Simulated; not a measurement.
Reactions of C2H5FSi (`FC=C[SiH3]`).

Computed with an electronic-structure code on PBE0-D4/def2-TZVP structures; ΔE is electronic, products minus reactants. CCSD(T)/CBS adds triple-zeta CCSD(T) − MP2 to the extrapolated MP2 energy (def2 sets, frozen cores). This one scheme is used for every species. Double bonds are as drawn, so ΔE can hold a change between cis and trans. DFT in def2-TZVPP. For Br outer-core shells are correlated without core-valence functions, which leaves a few kJ/mol of doubt a bond. Scalar relativity is left out up to krypton. Each species was taken in one conformer, which may not be the lowest.

| reaction | PBE0-D4 (kJ/mol) | r2SCAN-D4 (kJ/mol) | MP2/CBS(def2) (kJ/mol) | CCSD(T)/CBS(def2) (kJ/mol) |
| --- | --- | --- | --- | --- |
| `F/C=C/[SiH3]` + `O=C[SiH](O)Cl` → `O=C[SiH](Cl)O[SiH3]` + `C=CF` | -85 | -90 | -96 | -96 |
| `F/C=C/[SiH3]` + `O=C(O)O` → `O=C(O)O[SiH3]` + `C=CF` | -63 | -69 | -74 | -74 |
| `F/C=C/[SiH3]` + PH₃ → `[SiH3]P` + `C=CF` | -17 | -14 | -10 | -12 |
| `F/C=C/[SiH3]` + `C=C(F)F` → `F/C=C\C=C(F)F` + SiH₄ | 15 | 14 | 23 | 22 |
| `F/C=C/[SiH3]` + HBr → `F/C=C/Br` + SiH₄ | 71 | 73 | 74 | 74 |
| `F/C=C/[SiH3]` + H₂S → `[SiH3]/C=C\S` + H–F | -26 | -20 | -44 | -30 |
| `F/C=C/[SiH3]` + `COB(C)O` → `COB(C)O[SiH3]` + `C=CF` | -71 | -76 | -80 | -81 |
| `F/C=C/[SiH3]` + `BCBCl` → `BC([SiH3])BCl` + `C=CF` | -23 | -21 | -24 | -22 |
| `F/C=C/[SiH3]` + `N[SiH](N)O` → `N[SiH](N)O[SiH3]` + `C=CF` | -89 | -94 | -97 | -97 |

Largest T1 diagnostic: 0.014, for `O=C(O)O`.

Wall-clock times of runs on species here (2 to 15 atoms): PBE0-D4/def2-TZVPP single point (22 runs), 0.15 to 17 s each on 2 to 4 threads, plus one NVIDIA H100 GPU for 2 of the runs; PBE0-D4/def2-TZVP vibrational analysis (19 runs), 1.2 s to 3.4 min each on 2 to 4 threads. They ran on various AMD EPYC, Arm Neoverse and Intel Xeon processors (where recorded). Some hosts and some GPUs were shared with other jobs. The program was a development build.
